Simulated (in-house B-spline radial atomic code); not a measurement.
# Binding energies in Lr⁸⁺

NIST's tabulated ground configuration is [Rn] 5f9; each binding energy is the energy of the ion with one electron taken from that subshell, relaxed, less that of the parent. Computed with a B-spline radial code for spherical atoms: Dirac-Hartree-Fock, average of configuration, Fermi nucleus of rms radius 5.94651 fm. Energies include first-order Breit, QED and recoil terms.

| subshell | X-ray name | binding energy (eV) | -ε (eV) | relaxation (eV) |
| --- | --- | --- | --- | --- |
| 2s | L1 | 30239.8 | 30471.1 | 67.1 |
| 2p1/2 | L2 | 29250.1 | 29491.9 | 74.0 |
| 2p3/2 | L3 | 22505.8 | 22656.3 | 65.0 |
| 3s | M1 | 8084.6 | 8158.1 | 37.6 |
| 3p1/2 | M2 | 7631.4 | 7706.8 | 39.5 |
| 3d5/2 | M5 | 5029.2 | 5075.5 | 37.3 |
| 4s | N1 | 2334.1 | 2360.7 | 17.3 |
| 4p1/2 | N2 | 2121.6 | 2148.2 | 17.6 |
| 4p3/2 | N3 | 1674.6 | 1693.5 | 15.1 |
| 4d3/2 | N4 | 1343.5 | 1361.4 | 15.6 |
| 4d5/2 | N5 | 1265.6 | 1281.8 | 15.0 |
| 5s | O1 | 665.4 | 674.2 | 6.4 |
| 5p1/2 | O2 | 574 | 582.3 | 6.2 |
| 5p3/2 | O3 | 455.6 | 461.2 | 4.9 |
| 5d3/2 | O4 | 318.9 | 323.5 | 4.3 |
| 5d5/2 | O5 | 301 | 305.0 | 3.9 |
| 6s | P1 | 200.9 | 202.5 | 1.0 |
| 6p1/2 | P2 | 166.7 | 168.1 | 0.9 |
| 5f | - | 145.3 | 147.7 | 2.6 |
| 6p3/2 | P3 | 140 | 140.7 | 0.6 |

Relaxation = -ε minus the binding energy without Breit, QED and recoil terms.

Emission lines follow as differences of binding energies, with λ = 12398.42 eV·Å / E:

| line | holes | energy (eV) | wavelength (Å) |
| --- | --- | --- | --- |
| L3-M5 | 2p3/2 → 3d5/2 | 17476.6 | 0.70943 |
| L3-M1 | 2p3/2 → 3s | 14421.2 | 0.85974 |
| L2-N4 | 2p1/2 → 4d3/2 | 27906.6 | 0.44428 |

Problem. What does it cost to remove both a 4p3/2 and a 6p1/2 electron?

Solution. 1862.7 eV, which is 21.46 eV more than the two single binding energies together.

Problem. What does it cost to remove both a 3d5/2 and a 5f electron?

Solution. 5201.9 eV, which is 27.32 eV more than the two single binding energies together.

Problem. What does it cost to remove both a 5s and a 5p3/2 electron?

Solution. 1147.6 eV, which is 26.6 eV more than the two single binding energies together.

Cost: 38 timed runs behind this took 1 to 1.9 s of wall time each (median 1.1 s), on one thread (processor not recorded).
